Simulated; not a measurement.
Input and output for CH6B2Si.

```yaml
crystal:
  periodic: [false, false, false]
  atoms:
    - {symbol: B, position_ang: [-1.265708, 0.667227, -0.877374]}
    - {symbol: Si, position_ang: [0.683652, 0.672850, -1.037839]}
    - {symbol: B, position_ang: [-0.537543, -0.563930, 0.437833]}
    - {symbol: C, position_ang: [1.025380, 0.039632, 0.681576]}
    - {symbol: H, position_ang: [-2.076369, 0.604020, -1.133902]}
    - {symbol: H, position_ang: [-1.268868, 0.365953, 0.511435]}
    - {symbol: H, position_ang: [1.622902, -0.218344, -2.222645]}
    - {symbol: H, position_ang: [-0.657199, -1.737366, 0.856866]}
    - {symbol: H, position_ang: [1.215368, 0.990812, 1.479308]}
    - {symbol: H, position_ang: [1.471709, -0.613825, 1.207328]}
basis:
  gaussian: {orbitals: ANO-RCC-VTZP}
hamiltonian: {xc: {name: r2SCAN0}, dispersion: d3bj}
output: {forces: true}
```

```sh
$ dft run in.yaml --threads 2 --pin off --events-out ev --progress --plain --max-ram 4352MiB
```

Output, abridged:

```
Warning: the engine holds no damping parameters fitted to this dispersion correction and functional, so the run takes those fitted to r2scan0 beside the three-body term, which d3bj leaves out (hamiltonian.dispersion, under Limitations)
Functional definition: r2SCAN0
1472 factors; their error is unknown
mean field evaluation 1: about -10365.7805 eV, gradient 5.4e1 eV
mean field evaluation 2: about -10354.0518 eV, gradient 7.8e1 eV
mean field evaluation 4: about -10373.8593 eV, gradient 6.6e0 eV
mean field evaluation 8: about -10374.0115 eV, gradient 1.9e-1 eV
mean field evaluation 16: about -10374.0810 eV, gradient 4.6e-4 eV
mean field -10374.08103220 eV, -381.2404461288 hartree, gradient 2.5e-5 eV, S^2 0.000000; 0 other end points of the search recorded, 0 dependent functions left out
reference -10374.08104975 eV, -381.2404467736 hartree; 18, 18 occupied and 190, 190 virtual orbitals, 1472 factors
Total energy: -10374.15041859 eV, -381.2429960314 hartree
Relativity: scalar
Atom 0 at    -1.265708     0.667227    -0.877374 Å, force    21.140198    -1.312069     7.680657 eV/Å
Atom 1 at     0.683652     0.672850    -1.037839 Å, force     0.655847    -2.741911    -0.725049 eV/Å
Atom 2 at    -0.537543    -0.563930     0.437833 Å, force     3.522707    -0.086398    -1.050850 eV/Å
Atom 3 at     1.025380     0.039632     0.681576 Å, force    -4.657330     7.291880    -0.187033 eV/Å
Atom 4 at    -2.076369     0.604020    -1.133902 Å, force   -19.540132    -0.602687    -6.554799 eV/Å
Atom 5 at    -1.268868     0.365953     0.511435 Å, force    -1.874807     1.836629     0.180075 eV/Å
Atom 6 at     1.622902    -0.218344    -2.222645 Å, force    -1.677475     1.618956     1.431176 eV/Å
Atom 7 at    -0.657199    -1.737366     0.856866 Å, force    -0.637945     1.386216    -0.750363 eV/Å
Atom 8 at     1.215368     0.990812     1.479308 Å, force    -1.153837    -2.168908    -2.309690 eV/Å
Atom 9 at     1.471709    -0.613825     1.207328 Å, force     4.222772    -5.221708     2.285875 eV/Å
Dipole moment:    -0.011012     0.169053     0.025511 e Å
```

It took 14 s on 2 threads of an AMD EPYC 7B13 on a shared host, with 0.7 GiB of host memory at the peak.
